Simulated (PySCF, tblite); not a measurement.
A complex of selenium difluoride and hydrogen sulfide

A gas-phase complex of selenium difluoride and hydrogen sulfide; neutral, singlet. The structure comes from a short search (6 tight-binding starts) and was relaxed by PBE0-D3(BJ)/def2-TZVPD; another way of binding may lie lower. No frequency run checks that it is a minimum.

Parts: 1 = selenium difluoride (F[Se]F), atoms 1–3; 2 = hydrogen sulfide (S), atoms 4–6.

```xyz
6

F    -1.386   -0.339    0.032
Se   -0.126    0.878    0.177
F     1.080   -0.188   -0.496
S     2.161    2.649    0.277
H     2.527    2.373   -0.985
H     2.970    1.703    0.781
```
(Å; atoms numbered from 1)

```tsv
contact	kind (by geometry)	distance (Å)	angle (°)
Se2···S4	short chalcogen bond	2.894	173
```

Interaction energies are complex less parts, with the parts frozen as they stand in it; counterpoise-corrected, in kcal/mol (PySCF).

(1) Give the interaction energy at each level run.

(2) What holds them together? Decompose the wB97M-D3(BJ)/def2-TZVPD energy: frozen parts, their antisymmetrised product, then relaxation.

The parts were also relaxed and run alone, at the levels used for the complex: shieldings by PBE0/pcSseg-2; core levels by delta-SCF with SCAN, pcX-2 on the ionised atom and pcseg-1 elsewhere, spin-free X2C (2p3/2 is the spin-free 2p value less a third of a first-order spin-orbit splitting).

(3) What does binding change?

Answers

(1) 
```json
{"level": "wB97M-D3(BJ)/def2-TZVPD", "interaction": "-5.32", "superposition error removed": "-0.24"}
{"level": "PBE0-D3(BJ)/def2-TZVPD", "interaction": "-8.01", "superposition error removed": "-0.22"}
```

(2) electrostatic -20.0, Pauli repulsion +28.5, orbital relaxation -12.6, dispersion correction -1.5 kcal/mol, which sum to the value before the counterpoise correction; the Pauli term holds the exchange-correlation of the frozen density too. Of the attraction, 59 % is electrostatic, 37 % is orbital relaxation, 4 % is dispersion correction.

(3) 
```json
{"property": "F1–Se2 bond (Å)", "alone": "1.730", "in the complex": "1.758", "change": "+0.028"}
{"property": "shielding of Se2 (ppm)", "alone": "-1826.7", "in the complex": "-1184.0", "change": "+642.7"}
{"property": "shielding of S4 (ppm)", "alone": "712.6", "in the complex": "645.0", "change": "-67.7"}
{"property": "shielding of F1 (ppm)", "alone": "391.3", "in the complex": "291.5", "change": "-99.8"}
{"property": "F1 1s core level (eV)", "alone": "693.01", "in the complex": "691.23", "change": "-1.78"}
{"property": "F3 1s core level (eV)", "alone": "693.00", "in the complex": "692.07", "change": "-0.94"}
{"property": "S4 2p3/2 core level (eV)", "alone": "170.37", "in the complex": "171.06", "change": "+0.69"}
```

Shieldings and excitations lack spin-orbit coupling, which matters at and next to atoms heavier than Zn.

Cost, on one thread of Arm Neoverse N1: PBE0/pcSseg-2 NMR shielding in PySCF, 44 s. The hosts were shared with other jobs.
